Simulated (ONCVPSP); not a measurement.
What one change does to a pseudopotential (U (Z = 92), ONCV)

ONCVPSP 4.0.1 input, shortened (lines: element, Z, core and valence counts, functional; n l f; lmax; l rc ep ncon nbas qcut; lloc lpopt rc5 dvloc0; l nproj debl; icmod fcfact rcfact), LDA (Perdew-Zunger), scalar-relativistic:

```
  U 92.00   13    5        3      upf
    1    0    2.00
    2    0    2.00
    2    1    6.00
    3    0    2.00
    3    1    6.00
    3    2   10.00
    4    0    2.00
    4    1    6.00
    4    2   10.00
    4    3   14.00
    5    0    2.00
    5    1    6.00
    5    2   10.00
    5    3    3.00
    6    0    2.00
    6    1    6.00
    6    2    1.00
    7    0    1.50
    3
    0    2.30    0.00    4    8    5.50
    1    1.85    0.00    3    7    5.30
    2    4.00    0.00    4    9    4.60
    3    1.40    0.00    3    7    7.50
    3    5    1.40    0.00
    0    3    0.80
    1    2    0.80
    2    3    1.80
    3    0    1.20
    2    0.20    0.80
```

In the p channel the program set the typed energies aside and used -0.967, 0.250 Ha.

All-electron outer shells of the reference configuration (LDA (Perdew-Zunger), scalar-relativistic, ld1.x):

```csv
shell,level (eV),outermost node (bohr),outermost maximum (bohr)
5d,-101.93,0.43,0.80
6s,-51.03,0.78,1.35
6p,-26.31,0.89,1.61
7s,-6.91,1.75,3.37
5f,-6.41,0.44,1.07
6d,-5.18,1.07,2.41
```

Change: functional PBEsol. In the p channel the program set the typed energies aside and used -0.962, 0.250 Ha.

Cutoffs: the cutoffs (Ha) at which the residual kinetic energy of the hardest occupied pseudo-wave falls to 1 and 0.1 mHa per electron; they do not see the model core or the augmentation charge, which bear on the density cutoff. Errors are all-electron minus pseudo energies relative to the spin-unpolarised reference configuration.

Question: What does the change do?

Answer: The errors of the 4 common tests hardly move; the range in which the s phases agree narrows (upper end at the end of the scan → 3.2); neither file shows a bound ghost.

```tsv
quantity	base	changed
bound ghosts	none	none
GHOST(+) flags under 300 eV	p at 63.1 eV, s at 87.5 eV, d at 158.4 eV	p at 63.1 eV, s at 87.8 eV, d at 157.7 eV
error for 5f3 6s2 6p6 6d1 7s2, meV [ΔE -2.82 → -2.74 eV]	+1.6	+1.5
error for 5f3 6s2 6p6 6d1 7s1, meV [ΔE 4.11 → 4.01 eV]	-2.2	-2.3
error for 5f3 6s2 6p6 6d1 7s0, meV [ΔE 16.46 → 16.04 eV]	-9.1	-9.5
error for 5f4 6s2 6p6 6d0 7s1, meV [ΔE 3.53 → 3.39 eV]	-67	-69
s: phases at 2.33 bohr within 0.05 rad from the reference energy up to (Ha; the scan ends near 5)	to the end of the scan	3.2
p: phases at 1.88 bohr within 0.05 rad from the reference energy up to (Ha; the scan ends near 5)	2.2	2.2
d: phases at 4.07 bohr within 0.05 rad from the reference energy up to (Ha; the scan ends near 5)	4.7	4.7
f: phases at 1.42 bohr within 0.05 rad from the reference energy up to (Ha; the scan ends near 5)	2.3	2.3
rms error of d²Exc/dni dnj with the model core, mHa	1.62	1.39
```

The phases are scanned on a grid, which can step over a narrow ghost, so a range of agreement may be shorter than given.

Cost: of two timed runs behind this, the shorter took 4.8 s of wall time and the longer 5.4 s, on one thread (processor not recorded).
